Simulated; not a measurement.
M tetrapyrazinoporphyrazine with several metals: PBE-D4/def2-SVP single points on relaxed structures, gas phase. HOMO and LUMO are taken over both spins. Binding counts from free atoms in the multiplicity of their measured ground term, without zero-point energy. Singlets are spin-restricted. Names give formal oxidation states. The structures are stationary points that may keep the symmetry of their start. Remarks come from the PBE and PBE0 runs and from stability tests at other levels; not every state was tested.

| species | atoms | state | geometry | HOMO (eV) | LUMO (eV) | gap (eV) | binding per atom (eV) | point group (within 0.1 Å) | remarks |
| --- | --- | --- | --- | --- | --- | --- | --- | --- | --- |
| Cr tetrapyrazinoporphyrazine (C24H8CrN16) | 49 | quintet | r2SCAN-D4/def2-SVP | -5.73 | -4.38 | 1.35 | 6.06 | – | – |
| Co tetrapyrazinoporphyrazine (C24H8CoN16) | 49 | doublet | PBE-D4/def2-SVP | -5.74 | -5.08 | 0.67 | 6.07 | D4h | – |
| Ni tetrapyrazinoporphyrazine (C24H8N16Ni) | 49 | singlet | r2SCAN-D4/def2-SVP | -5.76 | -4.06 | 1.70 | 6.08 | D4h | restricted SCF unstable in HF |

The gap (eV) runs from 0.67 (Co tetrapyrazinoporphyrazine) to 1.70 (Ni tetrapyrazinoporphyrazine).

Cost: 9 of the runs behind this (inputs of 49 atoms) took 9 to 80 s of wall time each (median 18 s), on one NVIDIA H100 GPU, with 2 to 4 threads of AMD EPYC 7R13. The hosts and some GPUs were shared, so the times are rough. The program was a development build.
